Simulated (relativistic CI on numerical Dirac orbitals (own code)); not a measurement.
Line list: Forbidden lines, Rf62+

Calculated at this level of theory: Dirac-Coulomb-Breit CI, orbitals from a KLI potential per configuration, model QED (radiative potential, 1s self-energy scaled to tabulated hydrogen-like ionisation energies), unscaled Slater integrals (own radial code, finite nucleus).

CI space (outside the closed core [Ar] 3d10): 4s2 4p6 4d6, 4s2 4p6 4d5 4f, 4s2 4p5 4d7, 4s2 4p5 4d6 4f, 4s 4p6 4d7, 4s 4p6 4d6 4f, 4s2 4p6 4d5 5s, 4s2 4p6 4d4 4f 5s, 4s2 4p6 4d5 5d, 4s2 4p6 4d5 6s, 4s 4p6 4d6 5s, 4p6 4d8, 4p5 4d9, 4p5 4d8 4f, 4s2 4p6 4d4 5s2, 4s2 4p6 4d3 4f 5s2, 4s2 4p5 4d4 4f 5s2, 4s 4p6 4d4 4f 5s2. Double excitations out of closed p, d and f shells are left out; levels of such configurations are missing from the list, as are those of other unlisted configurations, and high levels can miss mixing partners.

| λ vac (nm) | Lower | Upper | Type | A (s⁻¹) | log gf |
| --- | --- | --- | --- | --- | --- |
| 10.474 | 4s2 4p6 4d6 5D_3 [19] | 4s2 4p6 4d6 3F_3 [33] | M1 | 8.95e+06 | -3.99 |
| 10.598 | 4s2 4p6 4d6 5D_3 [19] | 4s2 4p6 4d6 3P_2 [32] | M1 | 9.07e+06 | -4.12 |
| 10.790 | 4s2 4p6 4d6 3H_4 [18] | 4s2 4p6 4d6 1G_4 [31] | M1 | 1.37e+07 | -3.67 |
| 10.902 | 4s2 4p6 4d6 3G_5 [7] | 4s2 4p6 4d6 1G_4 [24] | M1 | 6.58e+06 | -3.98 |
| 10.924 | 4s2 4p6 4d6 3F_4 [1] | 4s2 4p6 4d6 3D_3 [10] | M1 | 2.97e+06 | -4.43 |
| 11.073 | 4s2 4p6 4d6 3H_5 [20] | 4s2 4p6 4d6 1G_4 [31] | M1 | 8.35e+06 | -3.86 |
| 11.191 | 4s2 4p6 4d6 5D_3 [4] | 4s2 4p6 4d6 5D_3 [19] | M1 | 8.01e+06 | -3.98 |
| 11.206 | 4s2 4p6 4d6 5D_4 [5] | 4s2 4p6 4d6 5D_3 [19] | M1 | 6.73e+06 | -4.05 |
| 11.219 | 4s2 4p6 4d6 5D_2 [16] | 4s2 4p6 4d6 3P_1 [30] | M1 | 3.13e+07 | -3.75 |
| 11.284 | 4s2 4p6 4d6 1G_4 [13] | 4s2 4p6 4d6 3F_4 [27] | M1 | 3.60e+06 | -4.21 |
| 11.314 | 4s2 4p6 4d6 3F_2 [9] | 4s2 4p6 4d6 3F_2 [25] | M1 | 5.59e+06 | -4.27 |
| 11.360 | 4s2 4p6 4d6 3F_3 [14] | 4s2 4p6 4d6 3F_4 [27] | M1 | 4.80e+06 | -4.08 |
| 11.377 | 4s2 4p6 4d6 5D_4 [5] | 4s2 4p6 4d6 3H_4 [18] | M1 | 1.61e+07 | -3.55 |
| 11.408 | 4s2 4p6 4d6 3G_5 [7] | 4s2 4p6 4d6 1I_6 [21] | M1 | 2.08e+06 | -4.28 |
| 11.411 | 4s2 4p6 4d6 3H_6 [8] | 4s2 4p6 4d6 1I_6 [21] | M1 | 4.87e+06 | -3.91 |
| 11.569 | 4s2 4p6 4d6 3F_4 [1] | 4s2 4p6 4d6 3G_5 [7] | M1 | 2.53e+06 | -4.25 |
| 11.607 | 4s2 4p6 4d6 3P_2 [2] | 4s2 4p6 4d6 3F_2 [9] | M1 | 7.23e+06 | -4.14 |
| 11.643 | 4s2 4p6 4d6 3G_5 [7] | 4s2 4p6 4d6 3H_5 [20] | M1 | 3.28e+06 | -4.13 |
| 11.646 | 4s2 4p6 4d6 3H_6 [8] | 4s2 4p6 4d6 3H_5 [20] | M1 | 6.49e+06 | -3.84 |
| 11.674 | 4s2 4p6 4d6 3F_2 [9] | 4s2 4p6 4d6 3F_3 [22] | M1 | 3.70e+06 | -4.28 |
| 11.764 | 4s2 4p6 4d6 5D_3 [4] | 4s2 4p6 4d6 5D_2 [16] | M1 | 1.95e+07 | -3.69 |
| 11.800 | 4s2 4p6 4d6 3D_3 [10] | 4s2 4p6 4d6 3F_3 [22] | M1 | 5.39e+06 | -4.10 |
| 11.960 | 4s2 4p6 4d6 5D_1 [6] | 4s2 4p6 4d6 5D_0 [17] | M1 | 2.88e+07 | -4.21 |
| 11.972 | 4s2 4p6 4d6 3G_5 [7] | 4s2 4p6 4d6 3H_4 [18] | M1 | 2.87e+06 | -4.26 |
| 12.003 | 4s2 4p6 4d6 3P_0 [3] | 4s2 4p6 4d6 3P_1 [12] | M1 | 5.41e+06 | -4.45 |
| 12.185 | 4s2 4p6 4d6 3F_4 [1] | 4s2 4p6 4d6 5D_4 [5] | M1 | 1.16e+07 | -3.63 |
| 12.187 | 4s2 4p6 4d6 5D_1 [6] | 4s2 4p6 4d6 5D_2 [16] | M1 | 6.24e+06 | -4.16 |
| 12.203 | 4s2 4p6 4d6 3F_4 [1] | 4s2 4p6 4d6 5D_3 [4] | M1 | 9.74e+06 | -3.82 |
| 12.435 | 4s2 4p6 4d6 3P_2 [2] | 4s2 4p6 4d6 5D_1 [6] | M1 | 1.36e+07 | -4.02 |
| 12.907 | 4s2 4p6 4d6 3P_2 [2] | 4s2 4p6 4d6 5D_3 [4] | M1 | 3.68e+06 | -4.19 |

Terms are leading LS components. Brackets give the number of a level in order of energy, since labels repeat. The list gives strong lines, with weight on those to low levels, among the lowest 400 of 8057 levels, so that lines to higher ones, which can be the strongest, are missing. Levels whose partners in the same complex of configurations lie outside the list can be far off, and so can their lines. Rates are taken at the computed energies, electric ones in the length gauge.

At this charge energies of transitions that change n are usually good to better than 1 %, and those within a shell (Δn = 0) to a few per cent.

LS names give the leading component of a level, which can be under half, so a name can repeat, a term be missing and a line seem to break the LS rules.

The run behind this needed 8.7 s of wall time on one thread of Intel Xeon 6975P-C (Granite Rapids). The host was shared with other jobs, which can slow a run.
